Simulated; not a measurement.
Values are calculated unless marked as measured or tabulated.
Task: Isoelectronic series with 79 electrons, all held in the configuration [Xe] 4f14 5d10 6s1, which need not be the ground one along the series. Level of theory: Dirac Kohn-Sham, PBE, spin-unpolarised, spherical densities, finite nucleus; Fermi nuclear charge, rms radius of each element as measured or else 0.836 A^(1/3) + 0.57 fm (a radial shooting solver on a logarithmic mesh with Libxc functionals). Total energies (hartree) and orbital eigenvalues (Ry):

ion    E (hartree)      6s1/2      5d5/2      5d3/2      5p3/2
Au     -19043.7959   -0.42443   -0.46405   -0.57619   -4.06823
Hg+    -19656.9671   -1.08120   -1.33164   -1.46932   -5.19753
Tl2+   -20282.5838   -1.86351   -2.37107   -2.53666   -6.51006
Pb3+   -20920.7031   -2.75264   -3.55360   -3.74948   -7.97274
Bi4+   -21571.4744   -3.73845   -4.86322   -5.09180   -9.56747
Po5+   -22234.9772   -4.81464   -6.28977   -6.55355  -11.28307
At6+   -22911.5402   -5.97707   -7.82625   -8.12784  -13.11204
Rn7+   -23600.7545   -7.22262   -9.46770   -9.80981  -15.04921
Fr8+   -24303.5524   -8.54944  -11.21027  -11.59571  -17.09067
Ra9+   -25019.6986   -9.95587  -13.05109  -13.48279  -19.23354
Ac10+  -25749.6911  -11.44095  -14.98779  -15.46879  -21.47557
Th11+  -26492.8986  -13.00350  -17.01860  -17.55206  -23.81509
Pa12+  -27250.8353  -14.64364  -19.14183  -19.73103  -26.25052
U13+   -28021.9661  -16.36008  -21.35637  -22.00473  -28.78095
Np14+  -28808.7281  -18.15392  -23.66092  -24.37195  -31.40515
Pu15+  -29608.8376  -20.02357  -26.05479  -26.83218  -34.12271
Cm17+  -31256.0693  -23.99461  -31.10684  -32.02842  -39.83462
Bk18+  -32102.5133  -26.09568  -33.76384  -34.76354  -42.82820

Estimate the row of Am16+.

Result: E (hartree) -30424.5461; 6s1/2 -21.97038; 5d5/2 -28.53700; 5d3/2 -29.38452; 5p3/2 -36.93271.

Cost: 19 timed runs behind this took 0.18 to 0.28 s of wall time each (median 0.22 s), on one thread (processor not recorded).
